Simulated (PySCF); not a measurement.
**What settings do to a single point of [OsO3Cl]+**

The sound run of [OsO3Cl]+ (singlet) uses PySCF 2.14.0, RKS B3LYP, Os def2-SVP with ECP60, O def2-SVP, Cl def2-SVP; non-relativistic Hamiltonian with scalar-relativistic core potentials where named; density fitting; no spin-orbit coupling, grid (50, 194), threshold 1e-8 Eh and 55 cycles, at the relaxed geometry:

```xyz
5

Os    0.0868   -0.0868    0.0868
O     1.0596    0.8820    1.0596
O    -0.8820   -1.0596    1.0596
O     1.0596   -1.0596   -0.8820
Cl   -1.1815    1.1815   -1.1815
```

There Os1 has a Mulliken charge of 1.32 e and the dipole about the centre of mass is 2.04 D. Each run below changes one thing and starts from free metal ions and neutral atoms unless it says otherwise; with 55 cycles, smearing, a level shift and second-order steps follow where DIIS fails, and their cycles count. Energy shifts count from the sound run.

```json
{"change": "all coordinates × 0.94", "outcome": "converged", "cycles": "11", "energy shift (eV)": "1.45", "largest force component (eV/Å)": "5.03", "charge on Os1 (e)": "1.37", "dipole about the centre of mass (D)": "2.03"}
{"change": "threshold 1e-06", "outcome": "converged", "cycles": "10", "energy shift (eV)": "0.0000", "largest force component (eV/Å)": "0.00", "charge on Os1 (e)": "1.32", "dipole about the centre of mass (D)": "2.04"}
{"change": "charge changed by +5, spin kept, limit 57 cycles", "outcome": "refused", "cycles": "–", "energy shift (eV)": "–", "largest force component (eV/Å)": "–", "charge on Os1 (e)": "–", "dipole about the centre of mass (D)": "–"}
{"change": "grid (30, 86)", "outcome": "converged", "cycles": "12", "energy shift (eV)": "-0.15", "largest force component (eV/Å)": "0.02", "charge on Os1 (e)": "1.32", "dipole about the centre of mass (D)": "2.05"}
{"change": "spin (2S) set to 3, limit 86 cycles", "outcome": "refused", "cycles": "–", "energy shift (eV)": "–", "largest force component (eV/Å)": "–", "charge on Os1 (e)": "–", "dipole about the centre of mass (D)": "–"}
```

Q: How does the run with this change end: start from a density of up to 30 smeared cycles (not counted)?

A: outcome converged, cycles 7, energy shift (eV) 0.0000, largest force component (eV/Å) 0.01, charge on Os1 (e) 1.32, dipole about the centre of mass (D) 2.04.

Forces carry noise of the integration grid, about 0.01 to 0.03 eV/Å.

Run times: 6 of the runs behind this (PySCF; inputs of 5 atoms) took 1.9 to 11 s of wall time each (median 2.3 s), on 2 threads of Arm Neoverse V2. The hosts were shared with other jobs, which can slow a run.
